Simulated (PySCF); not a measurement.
Br2Sn (SMILES [Br][Sn][Br]), singlet, geometry from GFN2-xTB (such geometries of metal compounds can be far from the true shape) (core potentials on Sn); PySCF with HF/def2-SVP.

This input is right and runs as meant.

The PySCF input:
```python
from pyscf import gto, scf

mol = gto.M(
    atom='''
Sn   -0.021277   -0.001004    0.950080
Br    1.027173    1.673318   -0.654199
Br   -0.996777   -1.671884   -0.703059
''',
    basis='def2-svp',
    ecp={'Sn': 'def2-svp'},
    charge=0,
    spin=0,
    verbose=4,
)

mf = scf.RHF(mol)
mf.kernel()
```

It converges to -5357.67112 Eh.

Edit:
```diff
     atom='''
-Sn   -0.021277   -0.001004    0.950080
-Br    1.027173    1.673318   -0.654199
-Br   -0.996777   -1.671884   -0.703059
+Sn   -0.04020753   -0.00189664    1.79539092
+Br    1.94107493    3.16211179   -1.23625613
+Br   -1.88363559   -3.15940231   -1.32858805
 ''',
```

### Question
What happens when this is run?

### Answer
Coordinates in bohr were typed where the program reads ångström. The run doesn't converge: `SCF not converged.`.

Edit:
```diff
     spin=0,
+    unit='Bohr',
 )
```

### Question
What does the program do after this edit?

### Answer
unit='Bohr' was typed over coordinates in ångström. The run ends without an error, but with the wrong result: -5353.16269 Eh against -5357.67112 Eh for the correct input (4.51 Eh). Signs: nuclear repulsion 918.43 Eh in place of 486.01 Eh.

Edit:
```diff
     atom='''
-Sn   -0.021277   -0.001004    0.950080
-Br    1.027173    1.673318   -0.654199
-Br   -0.996777   -1.671884   -0.703059
+Sn   -0.02127691   -0.00100366    0.95007996
+Sn   -0.02127691   -0.00100366    0.95007996
+Br    1.02717262    1.67331750   -0.65419857
+Br   -0.99677703   -1.67188370   -0.70305852
 ''',
```

### Question
What does the program do after this edit?

### Answer
The line of atom 1 was pasted twice. The program stops before any SCF cycle: `RuntimeError: Ill geometry`.

Edit:
```diff
     charge=0,
-    spin=0,
+    spin=2,
 )
-mf = scf.RHF(mol)
+mf = scf.UHF(mol)
 mf.kernel()
```

### Question
What happens when this is run?

### Answer
The spin was typed as 2, another state of the same parity. The run ends without an error, but with the wrong result: -5357.59536 Eh against -5357.67112 Eh for the correct input (47.54 kcal/mol). Signs: electrons (alpha, beta) 47, 45 in place of 46, 46; <S^2> 2.02 in place of 0.00.
